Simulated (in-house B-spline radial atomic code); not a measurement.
Spin-orbit splittings of orbital energies (j = l + 1/2 less j = l - 1/2) and ratios of mean radii (lower j over upper j) along the 56-electron series, configuration [Kr] 4d10 4f10. Computed with a radial B-spline atomic code at the basis-set limit: Dirac-Hartree-Fock, average of the configuration, finite nuclei.

```json
{"ion": "Yb14+", "Z": "70", "splitting of 4d (eV)": "9.9961", "radius ratio of 4d": "0.98197", "splitting of 4f (eV)": "1.7389", "radius ratio of 4f": "0.99107", "splitting of 4p (eV)": "52.957", "radius ratio of 4p": "0.9458"}
{"ion": "Lu15+", "Z": "71", "splitting of 4d (eV)": "10.885", "radius ratio of 4d": "0.9817", "splitting of 4f (eV)": "1.9755", "radius ratio of 4f": "0.99104", "splitting of 4p (eV)": "57.374", "radius ratio of 4p": "0.94452"}
{"ion": "Hf16+", "Z": "72", "splitting of 4d (eV)": "?", "radius ratio of 4d": "?", "splitting of 4f (eV)": "?", "radius ratio of 4f": "?", "splitting of 4p (eV)": "?", "radius ratio of 4p": "?"}
{"ion": "Ta17+", "Z": "73", "splitting of 4d (eV)": "12.85", "radius ratio of 4d": "0.98111", "splitting of 4f (eV)": "2.5076", "radius ratio of 4f": "0.99091", "splitting of 4p (eV)": "67.149", "radius ratio of 4p": "0.94189"}
{"ion": "W18+", "Z": "74", "splitting of 4d (eV)": "13.932", "radius ratio of 4d": "0.9808", "splitting of 4f (eV)": "2.805", "radius ratio of 4f": "0.99081", "splitting of 4p (eV)": "72.538", "radius ratio of 4p": "0.94053"}
{"ion": "Re19+", "Z": "75", "splitting of 4d (eV)": "15.082", "radius ratio of 4d": "0.98047", "splitting of 4f (eV)": "3.1247", "radius ratio of 4f": "0.9907", "splitting of 4p (eV)": "78.283", "radius ratio of 4p": "0.93913"}
{"ion": "Os20+", "Z": "76", "splitting of 4d (eV)": "16.305", "radius ratio of 4d": "0.98014", "splitting of 4f (eV)": "3.4676", "radius ratio of 4f": "0.99057", "splitting of 4p (eV)": "84.403", "radius ratio of 4p": "0.93771"}
{"ion": "Ir21+", "Z": "77", "splitting of 4d (eV)": "17.602", "radius ratio of 4d": "0.97979", "splitting of 4f (eV)": "3.8348", "radius ratio of 4f": "0.99043", "splitting of 4p (eV)": "90.916", "radius ratio of 4p": "0.93624"}
{"ion": "Pt22+", "Z": "78", "splitting of 4d (eV)": "18.977", "radius ratio of 4d": "0.97943", "splitting of 4f (eV)": "4.2275", "radius ratio of 4f": "0.99028", "splitting of 4p (eV)": "97.842", "radius ratio of 4p": "0.93474"}
{"ion": "Au23+", "Z": "79", "splitting of 4d (eV)": "20.432", "radius ratio of 4d": "0.97905", "splitting of 4f (eV)": "4.6466", "radius ratio of 4f": "0.99011", "splitting of 4p (eV)": "105.2", "radius ratio of 4p": "0.93321"}
{"ion": "Hg24+", "Z": "80", "splitting of 4d (eV)": "21.97", "radius ratio of 4d": "0.97867", "splitting of 4f (eV)": "5.0932", "radius ratio of 4f": "0.98994", "splitting of 4p (eV)": "113.01", "radius ratio of 4p": "0.93163"}
{"ion": "Tl25+", "Z": "81", "splitting of 4d (eV)": "23.596", "radius ratio of 4d": "0.97828", "splitting of 4f (eV)": "5.5686", "radius ratio of 4f": "0.98976", "splitting of 4p (eV)": "121.3", "radius ratio of 4p": "0.93002"}
{"ion": "Pb26+", "Z": "82", "splitting of 4d (eV)": "25.311", "radius ratio of 4d": "0.97787", "splitting of 4f (eV)": "6.0739", "radius ratio of 4f": "0.98956", "splitting of 4p (eV)": "130.09", "radius ratio of 4p": "0.92836"}
{"ion": "Bi27+", "Z": "83", "splitting of 4d (eV)": "?", "radius ratio of 4d": "?", "splitting of 4f (eV)": "?", "radius ratio of 4f": "?", "splitting of 4p (eV)": "?", "radius ratio of 4p": "?"}
{"ion": "Po28+", "Z": "84", "splitting of 4d (eV)": "29.023", "radius ratio of 4d": "0.97703", "splitting of 4f (eV)": "7.1787", "radius ratio of 4f": "0.98915", "splitting of 4p (eV)": "149.27", "radius ratio of 4p": "0.92493"}
{"ion": "At29+", "Z": "85", "splitting of 4d (eV)": "31.026", "radius ratio of 4d": "0.9766", "splitting of 4f (eV)": "7.7807", "radius ratio of 4f": "0.98894", "splitting of 4p (eV)": "159.72", "radius ratio of 4p": "0.92315"}
{"ion": "Rn30+", "Z": "86", "splitting of 4d (eV)": "33.133", "radius ratio of 4d": "0.97616", "splitting of 4f (eV)": "8.4174", "radius ratio of 4f": "0.98872", "splitting of 4p (eV)": "170.77", "radius ratio of 4p": "0.92133"}
{"ion": "Fr31+", "Z": "87", "splitting of 4d (eV)": "35.346", "radius ratio of 4d": "0.9757", "splitting of 4f (eV)": "9.0901", "radius ratio of 4f": "0.98849", "splitting of 4p (eV)": "182.46", "radius ratio of 4p": "0.91946"}
{"ion": "Ra32+", "Z": "88", "splitting of 4d (eV)": "?", "radius ratio of 4d": "?", "splitting of 4f (eV)": "?", "radius ratio of 4f": "?", "splitting of 4p (eV)": "?", "radius ratio of 4p": "?"}
{"ion": "Ac33+", "Z": "89", "splitting of 4d (eV)": "40.107", "radius ratio of 4d": "0.97477", "splitting of 4f (eV)": "10.548", "radius ratio of 4f": "0.98801", "splitting of 4p (eV)": "207.87", "radius ratio of 4p": "0.91558"}
{"ion": "Th34+", "Z": "90", "splitting of 4d (eV)": "42.663", "radius ratio of 4d": "0.97429", "splitting of 4f (eV)": "11.337", "radius ratio of 4f": "0.98777", "splitting of 4p (eV)": "221.67", "radius ratio of 4p": "0.91357"}
```

(1) Fill in the row of Hf16+.

(2) Fill in the row of Bi27+.

(3) Fill in the row of Ra32+.

(4) With what power of Z does the column «splitting of 4f (eV)» change over this range?

Answers

(1) splitting of 4d (eV): 11.836; radius ratio of 4d: 0.98141; splitting of 4f (eV): 2.2314; radius ratio of 4f: 0.99099; splitting of 4p (eV): 62.1; radius ratio of 4p: 0.94322.

(2) splitting of 4d (eV): 27.118; radius ratio of 4d: 0.97746; splitting of 4f (eV): 6.6102; radius ratio of 4f: 0.98936; splitting of 4p (eV): 139.41; radius ratio of 4p: 0.92667.

(3) splitting of 4d (eV): 37.67; radius ratio of 4d: 0.97524; splitting of 4f (eV): 9.8; radius ratio of 4f: 0.98826; splitting of 4p (eV): 194.81; radius ratio of 4p: 0.91754.

(4) A fit of the logarithm of its size against log Z from Z = 70 to 90 has slope 7.39. An unscreened hydrogenic electron would give 4 at low Z; screening and relativity both raise the apparent power.

Timing: 21 timed runs behind this took 0.68 to 2.2 s of wall time each (median 1 s), on one thread (processor not recorded).
